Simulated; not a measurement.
The gradient vanishes at this geometry of GeH4 (point group D4h).

```xyz
5

Ge     0.0000     0.0000     0.0000
H      1.6206     0.0000     0.0000
H      0.0000     1.6206     0.0000
H     -1.6206     0.0000     0.0000
H      0.0000    -1.6206     0.0000
```
Charge 0, spin multiplicity 1.

### Question
Is this stationary point a minimum or a saddle point for frozen-core CCSD(T)/def2-TZVP, restricted? Give the evidence from the Hessian.

### Answer
First-order saddle, 4060i cm⁻¹. Vibrational wavenumbers (cm⁻¹): 4060i, 855, 1057, 1057, 1323, 1614 (the lowest ones). The lowest imaginary mode moves mainly H2, H3, H4, H5. Stepping along it and relaxing lowers the energy by 99.7 kcal/mol: the bonds are kept, in a shape that is tetrahedral (that point against this one: Ge–H 1.53 against 1.62 Å; sorted bond angles differing by up to 71°), and the point group is then Td (minimum). At the first point: An imaginary wavenumber of thousands of cm⁻¹ is too large for a motion of nuclei on one smooth surface; it usually comes from a determinant near an instability or a crossing of states.
